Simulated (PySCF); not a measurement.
Ga(H)(F)2(OH2) (F2GaH3O), SMILES O.[F][GaH][F] (of its parts, which are bonded in the computed structure), neutral, multiplicity 1. Atoms are numbered in the order given.

```xyz
7

Ga    -0.3271    -0.3448     0.0000
H     -1.7854    -0.8555     0.0000
F      0.6881    -0.3482     1.4594
F      0.6881    -0.3482    -1.4594
O     -0.1618     1.7570     0.0000
H      0.4166     1.8777     0.7753
H      0.4166     1.8777    -0.7753
```

Geometry: B3LYP-D3(BJ)/def2-SVP.

The numbers are results of B3LYP/pcSseg-1 run with PySCF, not measurements.

GIAO shieldings, no solvent; atoms alike by connectivity are averaged. δ = σ(ref) − σ: ¹H against TMS (σ = 31.68 ppm); ¹⁹F against CFCl3 (σ = 161.7 ppm); ¹⁷O against H2O (σ = 333.8 ppm), references at their B3LYP-D3(BJ)/def2-TZVP geometries, non-relativistic.

Task: Estimate the chemical shifts. (An estimate is asked for; the answer gives what the named calculation found.)

Result: 
| nucleus | atoms | count | δ (ppm) |
|---|---|---|---|
| ¹H | H2 | 1 | 5.13 |
| ¹H | H6, H7 | 2 | 3.49 |
| ¹⁹F | F3, F4 | 2 | -177.9 |
| ¹⁷O | O5 | 1 | 57.7 |
